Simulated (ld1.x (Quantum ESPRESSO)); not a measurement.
## Pseudopotential generation for Tm (Z = 69): RRKJ, PBEsol, fully relativistic.

thulium, norm-conserving RRKJ (Kleinman–Bylander form), made with ld1.x (Quantum ESPRESSO) 7.5 (PBEsol, fully relativistic). Core [Kr] 4d10 4f13, reference 5s2 5p6 5d0 6s1.5 6p0 (charge +0.5). Waves: 5s (bound): rc 1.90 bohr; 5p (bound): rc 2.40 bohr; 5d (bound, empty): rc 3.65 bohr. Local part: the d channel. Core correction: none. rho0 = 0.005.

Open shells are filled in proportion to 2j + 1 (rel_dist='average').

Occupied shells without a wave of their own: 6s. They enter only through the test configuration that unscreens the potential.

All-electron outer shells of the reference configuration (PBEsol, scalar-relativistic, ld1.x):

| shell | level (eV) | outermost node (bohr) | outermost maximum (bohr) |
| --- | --- | --- | --- |
| 5s | -56.64 | 0.59 | 1.10 |
| 5p | -30.15 | 0.64 | 1.26 |
| 6s | -6.45 | 1.49 | 3.21 |
| 4f | -6.31 | – | 0.50 |
| 5d | -3.54 | 0.72 | 2.02 |
| 6p | -3.19 | 1.83 | 4.33 |

**Question.** Does the generator finish with these settings?

**Answer.** No. ld1.x (Quantum ESPRESSO) 7.5 stopped with "run_pseudo: Errors in PS-KS equation": the pseudo-atom solver did not find the valence states with the expected number of nodes, which is the usual sign of a ghost state. Before that it printed "Warning: n=1, l=0 expected 0 nodes, found 1".

Timing: the run behind this lasted 2.6 s of wall time on one thread (processor not recorded).
